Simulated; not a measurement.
`CNB[SiH2]C` + HBr → `CNBBr` + `C[SiH3]` at 500 K and 1 bar (cleavage of the B–Si bond).

Gas-phase electronic energies from the program, PBE0-D4/def2-TZVP geometries. CCSD(T)/CBS adds triple-zeta CCSD(T) − MP2 to the extrapolated MP2 energy (def2 sets, frozen cores). This one scheme is used for every species. For Br outer-core shells are correlated without core-valence functions, which leaves a few kJ/mol of doubt a bond. Scalar relativity is left out up to krypton. One conformer a species, not always the lowest.

```json
{"species": "`CNB[SiH2]C`", "CCSD(T)/CBS energy (Eh)": "-450.73366", "H − E (kJ/mol)": "377.1", "S (J/(mol·K))": "446.7"}
{"species": "HBr", "CCSD(T)/CBS energy (Eh)": "-2573.91920", "H − E (kJ/mol)": "30.5", "S (J/(mol·K))": "213.7"}
{"species": "`CNBBr`", "CCSD(T)/CBS energy (Eh)": "-2693.95268", "H − E (kJ/mol)": "217.7", "S (J/(mol·K))": "362.4"}
{"species": "`C[SiH3]`", "CCSD(T)/CBS energy (Eh)": "-330.73916", "H − E (kJ/mol)": "189.7", "S (J/(mol·K))": "296.8"}
```

H − E and S are ideal-gas, rigid-rotor, harmonic terms from PBE0-D4/def2-TZVP, for one conformer and one mirror image of each species. 1 Eh = 2625.50 kJ/mol, R = 8.31446 J/(mol·K).

Q: By hand: ΔE, ΔH, ΔS and ΔG.

A: ΔE = (-2693.95268) + (-330.73916) − (-450.73366) − (-2573.91920) = -0.03898 Eh = -102.3 kJ/mol. Δ(H − E) = 217.7 + 189.7 − 377.1 − 30.5 = -0.2, so ΔH = -102.5 kJ/mol. ΔS = 362.4 + 296.8 − 446.7 − 213.7 = -1.2 J/(mol·K). ΔG = -102.5 − 500 × (-1.2)/1000 = -101.9 kJ/mol.

Q: By hand: the equilibrium constant, and the temperature at which ΔG would vanish if ΔH and ΔS stayed fixed.

A: log₁₀ K = −ΔG/(RT ln 10) = 10.6. ΔG = 0 at ΔH/ΔS = 85417 K, far beyond where these terms or the molecules hold.

The number of gas molecules stays the same, so ΔS is small and ΔH decides. A doubt of 5 kJ/mol in ΔE shifts log₁₀ K by 0.5 here. Other conformers and mirror images would add mixing entropy, several J/(mol·K) or more a flexible species. These are equilibria of isolated gas molecules and say nothing of rates. Largest T1 diagnostic: 0.013 (customary marks: 0.02 for closed shells, 0.045 for open ones).

Wall times of runs on species here (2 to 15 atoms): PBE0-D4/def2-TZVP relaxation (4 runs), 2.5 to 21 s each; PBE0-D4/def2-TZVP vibrational analysis (4 runs), 3.5 s to 2.9 min each. They ran on 2 to 4 threads of various AMD EPYC, Arm Neoverse and Intel Xeon processors (where recorded). Some hosts were shared with other jobs. The program was a development build.
